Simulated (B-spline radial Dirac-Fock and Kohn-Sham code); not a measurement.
## Kohn-Sham estimates against Dirac-Fock for the levels of Md

System: the free mendelevium atom, 1s2 2s2 2p6 3s2 3p6 3d10 4s2 4p6 4d10 4f14 5s2 5p6 5d10 5f11 6s2 6p6 6d2 7s2 (an excited configuration).

The density-functional columns are spherical, spin-unpolarised Dirac-Kohn-Sham results without Breit or QED terms: −ε is minus the orbital energy of the initial state and ΔSCF the difference of two total energies. The reference in the last column comes from ΔSCF Dirac-Fock with Breit, self-energy and vacuum polarisation, finite nucleus, configuration average. All numbers are from a radial B-spline solver, in eV; a selection of levels is shown. For the 1s level of heavy atoms much of the gap between ΔSCF and the reference is the Breit and QED part, -1027.9 eV here; for other levels the error of the functional can be larger.

```
level    PBE −ε  PBE ΔSCF  Dirac-Fock
   1s  145775.0  146682.7    145538.2
   2s   28251.6   28425.8     28414.3
2p1/2   27378.3   27612.1     27455.0
2p3/2   21220.2   21387.8     21372.6
   3s    7343.9    7394.6      7464.5
3p1/2    6933.6    6989.6      7026.9
3p3/2    5480.5    5525.7      5580.5
3d3/2    4834.7    4890.5      4909.4
3d5/2    4557.7    4610.2      4636.8
   4s    1975.0    1995.8      2048.0
4p1/2    1782.6    1803.6      1844.2
4p3/2    1386.3    1404.4      1446.5
4d3/2    1082.7    1101.3      1127.7
4d5/2    1012.7    1030.6      1057.5
   5s     463.3     473.0       492.9
5p1/2     383.0     392.5       406.6
5p3/2     279.3     287.8       304.4
5d3/2     161.6     169.6       176.4
5d5/2     146.2     154.0       161.0
   5f     14.79     21.20       18.75
   6s     69.57     75.30       78.91
6p1/2     44.85     50.24       50.18
6p3/2     27.78     32.60       32.45
   6d      2.48      5.93        4.86
   7s      5.47      8.34        6.58
```

Values without a named source are computed, but for edge energies of neutral atoms, which are taken from tables.
